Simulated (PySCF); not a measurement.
Isomers of C4H6F2O2Si. Method used: TDDFT CAM-B3LYP/def2-SVPD, vertical, gas phase, core orbitals frozen in the response in PySCF 2.14.0, density-fitted response routines. Geometries: GFN2-xTB; one conformer of each isolated species. Triplets are in the Tamm–Dancoff approximation.

Question: Rank by computed lowest singlet excitation energy, highest first.
A. `O[SiH2]OC1=C(CF)[C@H]1F`
B. `CO[SiH2]C(C=O)=C(F)F`
C. `CC([SiH2]OC=O)=C(F)F`
D. `O=C(O)[Si@H](F)C/C=C\F`

Answer: A (6.80 eV), C (5.81 eV), D (4.88 eV), B (4.07 eV).

| SMILES | S1 (eV) | T1 (eV) | first f ≥ 0.01 (nm) | HOMO (eV) | LUMO (eV) | S1 mainly |
| --- | --- | --- | --- | --- | --- | --- |
| O[SiH2]OC1=C(CF)[C@H]1F | 6.80 | 4.95 | 182 | -8.88 | 0.73 | H→L+1 (91%) |
| CC([SiH2]OC=O)=C(F)F | 5.81 | 4.42 | 181 | -9.03 | 0.57 | H-1→L (81%) |
| O=C(O)[Si@H](F)C/C=C\F | 4.88 | 4.23 | 204 | -8.79 | -0.23 | H-1→L (76%) |
| CO[SiH2]C(C=O)=C(F)F | 4.07 | 3.54 | 210 | -9.52 | -0.91 | H→L (83%) |

H and L stand for HOMO and LUMO.

- `O[SiH2]OC1=C(CF)[C@H]1F`: Löwdin shares by element: HOMO carbon 58% or more, oxygen 18% or more (atoms not listed hold the other 23%); LUMO oxygen 40%, silicon 31%, hydrogen 15% or more.
- `CC([SiH2]OC=O)=C(F)F`: S1 has the pattern of n→π* at C=O.
- `O=C(O)[Si@H](F)C/C=C\F`: Löwdin shares by element: HOMO carbon 68% or more, fluorine 12% or more (atoms not listed hold the other 20%); LUMO oxygen 31%, carbon 29% or more, silicon 20% (atoms not listed hold the other 20%).
- `CO[SiH2]C(C=O)=C(F)F`: Löwdin shares by element: HOMO oxygen 49% or more, carbon 24% or more, hydrogen 8% or more (atoms not listed hold the other 18%); LUMO carbon 59% or more, oxygen 24% or more (atoms not listed hold the other 17%).

Time and hardware: 4 timed runs behind this (TDDFT CAM-B3LYP/def2-SVPD; inputs of 15 atoms) needed 86 s to 2.2 min of wall time each, on one thread of various Arm Neoverse processors (where recorded). Some hosts were shared, so the times are rough.
